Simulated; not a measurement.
All-electron atom: He II in 1s1.

Method: scalar-relativistic Kohn-Sham, exchange-only PBE, spin-polarised, spherical densities, point nucleus; open shells are filled with parallel spins first; computed with a radial shooting solver on a logarithmic mesh with Libxc functionals.

Energy parts (eV):
part                energy
total              -54.091
kinetic             54.097
electron-nucleus  -108.499
Hartree             16.828
exchange           -16.517

Orbitals (lengths in bohr, moments of r in powers of bohr):
orbital  occ.  eigenvalue (eV)  <r^4>
1s up       1         -41.7843  1.591

The highest occupied level is 1s up at -41.784 eV. Spin moment in Bohr magnetons: 1. The density falls to 0.001 e/bohr^3 at r = 2.00 bohr.

The calculation behind this needed 0.03 s of wall time on one thread (processor not recorded).
